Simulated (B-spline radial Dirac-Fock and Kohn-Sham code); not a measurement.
**Cross section and asymmetry of the 5d3/2 subshell of Sg⁵⁺**

System: Sg⁵⁺, configuration [Rn] 5f14 6d1 (predicted ground configuration). The computed 5d3/2 threshold is 281.7 eV; without correlation, outer thresholds are uncertain by 1 to 2 eV. With an open shell the threshold is an average over the terms of the final ion.

Input of the calculation (task.json; shells as n, l, electrons):

```json
{"items": [{
  "Z": 106,
  "q": 5,
  "cfg": [[1, 0, 2], [2, 0, 2], [2, 1, 6], [3, 0, 2], [3, 1, 6], [3, 2, 10], [4, 0, 2], [4, 1, 6], [4, 2, 10], [4, 3, 14], [5, 0, 2], [5, 1, 6], [5, 2, 10], [5, 3, 14], [6, 0, 2], [6, 1, 6], [6, 2, 1]],
  "A": 269,
  "rrms": 5.9666,
  "do": ["binding", "quiet", "photo", "scan"],
  "hv": [52.7, 80, 90.5, 191.0, 400, 600, 899.0, 2950.0, 4000, 7560.0, 8047.8, 10800.0, 12000, 40000, 96600.0, 150000]
}]}
```

Command: `python xray_run.py task.json out`

These are calculated numbers from a radial atomic solver; the model is a relativistic central-field model (Hartree-Slater potential of the initial state, Latter tail, multipole expansion of the photon field, Dirac-Fock thresholds). Interchannel coupling and autoionising resonances are not included, so magnitudes near threshold are approximate.

```csv
kinetic energy (eV),σ (Mb),β
1.5,0.302,0.03
2.3,0.298,0.12
3.7,0.292,0.23
5.7,0.282,0.37
9.0,0.268,0.53
14.0,0.247,0.71
21.9,0.220,0.87
34.2,0.186,0.95
53.5,0.148,0.82
83.7,0.114,0.32
130.9,0.0935,-0.48
204.6,0.0894,-0.94
319.9,0.0918,-0.74
```

The cross section has a minimum of 0.089 Mb near 205 eV kinetic energy, a Cooper minimum, where a dipole matrix element changes sign; it needs a radial node in the bound orbital. It is largest at the lowest energy, 0.302 Mb. β ranges from -0.94 (at 204.6 eV) to 0.95.
